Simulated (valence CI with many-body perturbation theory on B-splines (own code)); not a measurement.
Ra VII: what the settings do

Calculated by relativistic CI+MBPT: four valence electrons over a frozen Dirac-Fock core [Xe] 4f14 5d10, a basis of 6 s, 6 p, 5 d, 3 f, 1 g functions for each j, with the one-electron correlation potential Σ1, the two-electron term Σ2, the three-electron term Σ3, Breit, model QED; selected CI, second order for the rest, scaled by the run's own slope (own B-spline code, finite nucleus).

With an open or low-lying f shell, different configurations can be misplaced against each other by up to about 5,000 cm⁻¹. No measured levels were compared; by estimate levels hold to about 250 cm⁻¹ or 0.2 % of their energy and the worst to 1 %, as in measured heavy ions of charge 2 to 7; those with d or f electrons hold less well.

The reference run has the lowest level (6s^2 6p1/2^2) J=0 and an ionisation energy of 83.9741 eV. Its largest variational space holds 10000 state functions.

Levels are named by their leading jj configuration (3d3/2^4 stands for four electrons in 3d with j = 3/2), which in mixed levels can hold well under half, so a name can repeat and another be missing. Letters in brackets count levels of one name in rising energy.

Changed runs:
A. cutoff of virtual states (hartree) 15488 → 6000
B. highest l with Σ1, explicit Σ2 and valence Breit (higher l get mean screening factors) 3 → 1
C. natural orbitals for correlation on → off
D. start configuration 6s2 6p2 → 6s2 7p2 (bad on purpose)

Excitation energies of the reference run in cm⁻¹, and shifts in cm⁻¹:

| Level | Reference | A | B | C |
| --- | --- | --- | --- | --- |
| (6s^2 6p1/2 6p3/2) J=1 | 52352 | -1.7 | +82 | -292 |
| (6s^2 6p1/2 6p3/2) J=2 | 58674 | -1.7 | +373 | -52 |
| (6s^2 6p3/2^2) J=2 | 116512 | -3.5 | +401 | -197 |
| (6s^2 6p3/2^2) J=0 | 132737 | -3.5 | +201 | +496 |
| (6s 6p1/2^2 6p3/2) J=2 | 174902 | -0.9 | +203 | -674 |
| (6s 6p1/2^2 6p3/2) J=1 | 195250 | -1.1 | +812 | -56 |
| (5f5/2 6s^2 6p1/2) J=3 | 195530 | -4.1 | +3450 | +446 |
| (5f7/2 6s^2 6p1/2) J=3 | 202684 | -4.1 | +2402 | +439 |
| (5f5/2 6s^2 6p1/2) J=2 | 204796 | -4.1 | +2817 | +759 |
| (5f7/2 6s^2 6p1/2) J=4 | 205036 | -4.1 | +1907 | +668 |
| (6s 6p1/2 6p3/2^2) J=2 [a] | 221585 | -2.6 | +6.3 | -809 |
| (6s^2 6p1/2 6d3/2) J=2 | 225545 | -3.2 | -2520 | -190 |
| Ionisation energy (eV) | 83.9741 | -0.00042 | -0.0432 | -0.0849 |

Run D: It gave no result: the start configuration must fill the lowest shells above the core. The program said: "7p is not the lowest shell of its kind above the core".

Cost: 4 of the runs behind this took 57 to 83 s of wall time each, on one thread of Arm Neoverse V1. The hosts were shared, so the times are rough.
